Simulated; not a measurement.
Born–Oppenheimer molecular dynamics of CH7ClMgN2 (12 atoms, charge 0, multiplicity 1). It starts from a rough guess of a transition structure, not a stationary point.

Level of theory: UKS PBE-D4/STO-3G.

```json
{
 "ensemble": "NVE (velocity Verlet)",
 "time step": "0.5 fs",
 "steps asked": "150",
 "starting velocities drawn for": "100 K",
 "seed": "448397"
}
```

Frames 5 fs apart, positions in Å, forces in eV/Å.

Velocities at 5.0 fs (Å/ps):

```
Mg 4.47 5.10 5.58
N -7.19 8.30 -7.34
C 2.35 -2.53 4.20
Cl 0.87 -0.48 -0.78
H 6.55 4.92 1.90
N -3.64 -13.37 -4.24
H -8.56 -9.83 7.23
H 3.13 -2.81 8.77
H -3.56 -4.01 5.59
H 1.75 -10.90 10.80
H -1.99 13.37 -25.55
H -13.31 3.73 -4.97
```

```xyz
12
Properties=species:S:1:pos:R:3:forces:R:3 time_fs=5.0 energy_less_start_eV=-0.360 T=378
Mg -1.483 0.293 -1.375 3.37 0.68 3.05
N 0.586 -0.555 -0.404 -0.30 0.84 -2.10
C 0.606 -1.349 0.853 -0.93 -0.82 0.74
Cl -3.488 -0.501 -1.331 0.60 0.31 -0.23
H 0.509 0.725 -0.141 0.12 0.28 -0.21
N -0.107 1.902 -0.224 -0.58 -0.67 -1.05
H 1.510 -0.907 -0.931 -1.75 0.98 0.59
H -0.309 -1.065 1.450 0.66 -0.08 -0.06
H 0.494 -2.463 0.658 0.30 0.62 0.20
H 1.526 -1.188 1.497 -0.55 -0.12 -0.35
H -0.332 2.372 0.760 0.35 -0.66 -1.88
H 0.502 2.661 -0.783 -1.28 -1.35 1.30
12
Properties=species:S:1:pos:R:3:forces:R:3 time_fs=10.0 energy_less_start_eV=-0.940 T=827
Mg -1.445 0.321 -1.332 2.80 0.20 2.99
N 0.542 -0.509 -0.446 -2.62 0.03 2.01
C 0.606 -1.364 0.875 -1.00 1.10 -1.44
Cl -3.481 -0.502 -1.336 1.12 0.55 -0.22
H 0.543 0.758 -0.158 -0.27 -0.43 -0.12
N -0.132 1.828 -0.259 -2.12 -2.40 -1.42
H 1.376 -0.876 -0.911 1.59 -0.39 -1.57
H -0.245 -1.081 1.499 -0.53 0.20 0.40
H 0.506 -2.439 0.691 -0.03 -0.65 -0.34
H 1.500 -1.238 1.505 0.64 0.38 -0.11
H -0.355 2.387 0.570 -0.96 0.05 1.88
H 0.353 2.568 -0.749 1.38 1.36 -2.07
12
Properties=species:S:1:pos:R:3:forces:R:3 time_fs=15.0 energy_less_start_eV=-1.541 T=1291
Mg -1.380 0.351 -1.260 0.91 -0.67 2.06
N 0.473 -0.472 -0.469 1.07 -3.35 0.31
C 0.588 -1.364 0.876 -0.18 0.62 -1.11
Cl -3.466 -0.500 -1.342 1.73 0.80 -0.13
H 0.536 0.710 -0.194 -0.09 -0.09 0.22
N -0.184 1.740 -0.318 -0.89 3.73 -1.02
H 1.341 -0.827 -1.085 -1.58 0.52 1.04
H -0.235 -1.073 1.592 0.33 -0.18 -0.66
H 0.518 -2.475 0.669 -0.16 0.77 -0.02
H 1.553 -1.217 1.452 -0.43 0.18 -0.69
H -0.511 2.318 0.563 0.39 -0.85 -1.26
H 0.313 2.534 -0.942 -1.10 -1.46 1.26
12
Properties=species:S:1:pos:R:3:forces:R:3 time_fs=20.0 energy_less_start_eV=-1.650 T=1375
Mg -1.307 0.373 -1.168 -2.12 -2.72 0.22
N 0.407 -0.485 -0.477 -1.57 -2.48 2.52
C 0.566 -1.348 0.848 0.45 1.02 -2.60
Cl -3.440 -0.492 -1.349 2.14 0.95 0.02
H 0.490 0.646 -0.195 -0.29 0.44 -0.17
N -0.255 1.695 -0.393 -0.82 0.09 0.70
H 1.130 -0.735 -1.154 1.65 -1.07 -0.83
H -0.202 -1.082 1.582 -0.45 0.31 0.15
H 0.494 -2.417 0.628 -0.11 -0.66 -0.08
H 1.560 -1.149 1.280 0.29 0.00 0.29
H -0.644 2.146 0.434 -0.32 1.40 1.07
H 0.152 2.359 -1.011 1.14 2.71 -1.28
12
Properties=species:S:1:pos:R:3:forces:R:3 time_fs=25.0 energy_less_start_eV=-1.481 T=1245
Mg -1.256 0.368 -1.075 -5.90 -5.56 -2.24
N 0.331 -0.542 -0.459 1.26 -0.63 -1.75
C 0.551 -1.318 0.778 0.36 -1.09 0.25
Cl -3.400 -0.477 -1.356 2.19 0.96 0.18
H 0.408 0.660 -0.224 0.49 -0.20 -0.12
N -0.330 1.684 -0.462 2.19 7.87 1.15
H 1.080 -0.803 -1.222 -0.90 0.02 1.47
H -0.215 -1.042 1.556 0.51 0.00 -0.40
H 0.451 -2.426 0.587 0.19 0.48 0.33
H 1.588 -1.091 1.149 -0.43 -0.44 0.39
H -0.773 2.191 0.387 0.77 -0.11 -0.84
H 0.072 2.491 -1.114 -0.71 -1.30 1.58
12
Properties=species:S:1:pos:R:3:forces:R:3 time_fs=30.0 energy_less_start_eV=-1.704 T=1416
Mg -1.260 0.312 -1.001 -5.43 -2.99 -1.96
N 0.266 -0.605 -0.461 0.55 2.39 -2.23
C 0.544 -1.306 0.713 0.50 -1.81 3.56
Cl -3.344 -0.457 -1.362 1.59 0.65 0.21
H 0.404 0.651 -0.285 0.00 0.08 -0.04
N -0.376 1.775 -0.512 1.04 0.68 1.53
H 0.978 -0.923 -1.125 0.89 -0.23 -1.45
H -0.163 -0.990 1.487 -0.32 0.00 0.66
H 0.439 -2.395 0.602 -0.06 -0.61 0.03
H 1.561 -1.115 1.111 0.31 -0.06 0.18
H -0.795 2.278 0.284 -0.28 0.21 1.35
H -0.050 2.555 -1.050 1.21 1.69 -1.85
12
Properties=species:S:1:pos:R:3:forces:R:3 time_fs=35.0 energy_less_start_eV=-1.976 T=1626
Mg -1.316 0.228 -0.947 -2.73 1.49 -1.07
N 0.221 -0.638 -0.503 3.45 0.69 -1.97
C 0.545 -1.329 0.714 -0.09 -1.23 3.10
Cl -3.279 -0.432 -1.366 -0.26 -0.07 -0.07
H 0.412 0.665 -0.355 -0.23 0.49 -0.07
N -0.399 1.901 -0.541 0.57 -0.23 -0.04
H 0.943 -1.035 -1.210 -0.91 0.77 0.24
H -0.141 -0.952 1.518 0.21 -0.41 -0.13
H 0.419 -2.442 0.635 -0.11 0.35 0.04
H 1.579 -1.161 1.108 -0.01 0.06 -0.29
H -0.806 2.376 0.349 0.84 -0.29 -0.90
H -0.035 2.736 -1.172 -0.73 -1.62 1.17
12
Properties=species:S:1:pos:R:3:forces:R:3 time_fs=40.0 energy_less_start_eV=-1.529 T=1279
Mg -1.397 0.157 -0.902 2.25 3.52 0.45
N 0.223 -0.652 -0.570 1.22 1.08 2.02
C 0.547 -1.374 0.767 0.34 0.67 -1.79
Cl -3.217 -0.408 -1.372 -3.87 -1.16 -0.97
H 0.365 0.788 -0.444 -0.29 0.67 -0.09
N -0.415 2.009 -0.567 -0.52 -5.86 0.09
H 0.814 -1.046 -1.343 0.48 -0.25 0.05
H -0.106 -0.982 1.561 -0.23 0.19 0.22
H 0.374 -2.462 0.676 0.00 -0.25 0.04
H 1.608 -1.197 1.061 -0.09 -0.14 0.09
H -0.672 2.452 0.333 0.21 0.58 0.72
H -0.083 2.740 -1.201 0.49 0.95 -0.83
12
Properties=species:S:1:pos:R:3:forces:R:3 time_fs=45.0 energy_less_start_eV=-0.901 T=794
Mg -1.456 0.118 -0.853 6.69 3.11 1.85
N 0.248 -0.649 -0.608 0.16 0.85 2.22
C 0.551 -1.408 0.792 -0.41 0.93 -2.93
Cl -3.180 -0.391 -1.384 -7.10 -1.92 -2.09
H 0.269 1.074 -0.542 0.56 0.43 0.29
N -0.437 2.038 -0.592 -0.26 -0.74 0.16
H 0.772 -1.091 -1.434 0.00 -0.24 1.04
H -0.088 -0.990 1.616 0.34 0.06 -0.51
H 0.332 -2.506 0.728 0.16 0.25 0.02
H 1.626 -1.261 1.031 -0.01 -0.17 0.36
H -0.466 2.585 0.359 0.27 -1.09 -1.17
H -0.083 2.807 -1.290 -0.40 -1.46 0.77
12
Properties=species:S:1:pos:R:3:forces:R:3 time_fs=50.0 energy_less_start_eV=-1.208 T=1030
Mg -1.453 0.110 -0.788 5.77 2.11 1.68
N 0.276 -0.631 -0.605 0.88 -0.46 2.27
C 0.551 -1.423 0.761 0.33 1.01 -1.87
Cl -3.190 -0.387 -1.409 -5.65 -1.37 -1.89
H 0.349 1.347 -0.589 0.77 -1.83 -0.19
N -0.470 2.041 -0.612 -0.07 -1.05 -0.06
H 0.755 -1.227 -1.357 -0.36 0.09 0.35
H -0.026 -0.971 1.591 -0.16 0.19 0.00
H 0.314 -2.518 0.774 -0.18 0.13 -0.32
H 1.633 -1.360 1.068 -0.32 0.06 -0.20
H -0.208 2.567 0.250 -0.59 0.66 0.96
H -0.128 2.700 -1.353 -0.40 0.45 -0.73
12
Properties=species:S:1:pos:R:3:forces:R:3 time_fs=55.0 energy_less_start_eV=-1.608 T=1341
Mg -1.396 0.123 -0.706 1.09 1.26 0.18
N 0.317 -0.619 -0.562 1.35 -0.84 0.40
C 0.554 -1.419 0.697 -0.28 0.83 1.58
Cl -3.236 -0.392 -1.447 -1.58 -0.28 -0.49
H 0.501 1.293 -0.660 -2.34 0.09 -0.06
N -0.496 2.029 -0.630 3.75 -1.25 -0.03
H 0.693 -1.344 -1.248 -0.26 0.70 -0.71
H 0.017 -0.920 1.543 -0.06 -0.18 -0.06
H 0.253 -2.496 0.746 -0.39 0.12 -0.55
H 1.602 -1.448 1.070 0.48 0.19 -0.40
H -0.112 2.606 0.224 -1.15 -0.18 -1.06
H -0.256 2.648 -1.507 -0.61 -0.44 1.23
12
Properties=species:S:1:pos:R:3:forces:R:3 time_fs=60.0 energy_less_start_eV=-1.758 T=1455
Mg -1.327 0.147 -0.623 -2.68 -0.17 -0.78
N 0.378 -0.615 -0.513 -0.05 1.00 -3.32
C 0.555 -1.401 0.660 0.59 -1.30 2.63
Cl -3.294 -0.398 -1.488 1.09 0.44 0.60
H 0.248 1.224 -0.744 2.69 -0.83 0.14
N -0.471 1.988 -0.648 -1.97 0.20 -0.81
H 0.568 -1.334 -1.298 0.01 0.99 0.18
H 0.040 -0.897 1.504 0.08 -0.10 0.47
H 0.122 -2.444 0.607 0.27 0.25 0.19
H 1.638 -1.502 0.983 -0.37 -0.25 -0.06
H -0.224 2.674 0.090 0.26 0.08 0.76
H -0.520 2.565 -1.531 0.08 -0.31 -0.01
```

Of the whole run (75 fs, mean temperature of the second half 1093 K): The conserved energy stayed within 0.6 meV per atom of its start (net change -0.51 meV per atom), so the integration is sound. The system heated up, since it started high on the potential surface and ran downhill. A run of 0.075 ps of so small a system gives no equilibrium averages. The orbitals stay closed-shell, which can raise the energy where a bond breaks towards radicals; this wasn't checked here. Limits of this set-up: minimal basis.

Run time: 9.4 min on 1 thread of Arm Neoverse V2, on a shared host, peak memory 0.12 GiB.
